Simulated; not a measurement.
The numbers below are computed, except where a source is named.
All-electron atom: the aluminium ion Al3+ in [Ne] (the NIST ground configuration).

Level of theory: scalar-relativistic Kohn-Sham, OLYP, spin-unpolarised, spherical densities, finite nucleus; Fermi nuclear charge, rms radius 3.061 fm (a radial shooting solver on a logarithmic mesh with Libxc functionals).

Energy parts (eV):
total: -6554.454
kinetic: 6567.724
electron-nucleus: -15325.575
Hartree: 2690.165
exchange-correlation: -486.769

Orbitals (lengths in bohr, moments of r in powers of bohr; <r^-3> diverges for s and p1/2):
1s: occ. 2; eigenvalue (eV) -1546.802; <r> 0.1201; <1/r> 12.63
2s: occ. 2; eigenvalue (eV) -143.3067; <r> 0.6214; <1/r> 2.353
2p: occ. 6; eigenvalue (eV) -104.5800; <r> 0.5964; <r^-3> 36.18; <1/r> 2.225
3s: occ. 0; eigenvalue (eV) -34.6104; <r> 2.013; <1/r> 0.6732

The highest occupied level is 2p at -104.58 eV. The electron density at the nucleus is 1498 e/bohr^3 (large components only).

The run behind this took 0.06 s of wall time on one thread (processor not recorded).
